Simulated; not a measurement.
Values are calculated unless marked as measured or tabulated.
All-electron atom: Og8+ in [Hg] 5f14 6p5 6d10 7s1 (not the ground configuration).

Level of theory: scalar-relativistic Kohn-Sham, BLYP, spin-polarised, spherical densities, finite nucleus; open shells are filled with parallel spins first (spin-orbit coupling, left out, can overturn this in heavy ions); Fermi nuclear charge, rms radius 6.14 fm (estimated from 0.836 A^(1/3) + 0.57 fm) (a radial shooting solver on a logarithmic mesh with Libxc functionals).

Energy parts (eV):
| part | energy |
|---|---|
| total | -1473252.05 |
| kinetic | 2056063.39 |
| electron-nucleus | -4009531.49 |
| Hartree | 500742.88 |
| exchange-correlation | -20526.83 |

Orbitals (lengths in bohr, moments of r in powers of bohr; <r^-3> diverges for s and p1/2; r(90%) holds 90 % of the orbital's charge):
orbital,occ.,eigenvalue (eV),<1/r>,<r^-3>,r(90%)
1s up,1,-222813.0,217.3,-,0.0170
1s down,1,-222812.8,217.3,-,0.0170
2s up,1,-46734.95,51.20,-,0.0591
2s down,1,-46734.85,51.20,-,0.0591
2p up,3,-33645.65,33.79,151000,0.0640
2p down,3,-33645.53,33.78,151000,0.0640
3s up,1,-12777.64,17.90,-,0.145
3s down,1,-12777.53,17.90,-,0.145
3p up,3,-9312.739,13.26,40710,0.164
3p down,3,-9312.637,13.26,40710,0.164
3d up,5,-7445.133,11.78,3268,0.157
3d down,5,-7445.033,11.78,3268,0.157
4s up,1,-3836.655,7.770,-,0.298
4s down,1,-3836.510,7.770,-,0.298
4p up,3,-2718.551,6.068,12100,0.343
4p down,3,-2718.403,6.068,12100,0.343
4d up,5,-2010.118,5.390,922.9,0.363
4d down,5,-2009.960,5.390,923.0,0.363
4f up,7,-1382.880,5.008,216.5,0.353
4f down,7,-1382.730,5.008,216.5,0.353
5s up,1,-1136.043,3.702,-,0.571
5s down,1,-1135.775,3.702,-,0.571
5p up,3,-758.1857,2.941,3610,0.675
5p down,3,-757.9332,2.941,3610,0.674
5d up,5,-494.2541,2.522,248.4,0.767
5d down,5,-493.9415,2.523,248.5,0.766
6s up,1,-323.0262,1.750,-,1.12
6s down,1,-322.1443,1.752,-,1.12
5f up,7,-257.0377,2.120,45.99,0.904
5f down,7,-256.5834,2.122,46.09,0.902
6p up,3,-211.5404,1.351,865.0,1.39
6p down,2,-210.4262,1.353,867.0,1.38
6d up,5,-132.3463,1.057,46.92,1.75
6d down,5,-131.1210,1.057,46.99,1.75
7s up,1,-117.3063,0.8191,-,2.23
7s down,0,-116.0898,0.8175,-,2.24

The highest occupied level is 7s up at -117.31 eV. The spin density at the nucleus is 7671 e/bohr^3 (1s -4, 2s 19, 3s 13, 4s 4, 5s 8, 6s -92, 7s 7722). Spin moment in Bohr magnetons: 2. Summed over all electrons, <r^2> = 39.93 bohr^2, which gives a Langevin (diamagnetic) susceptibility term of -31.6 x 10^-6 cm^3/mol.

Run time: the run behind this took 0.31 s on one thread (processor not recorded).
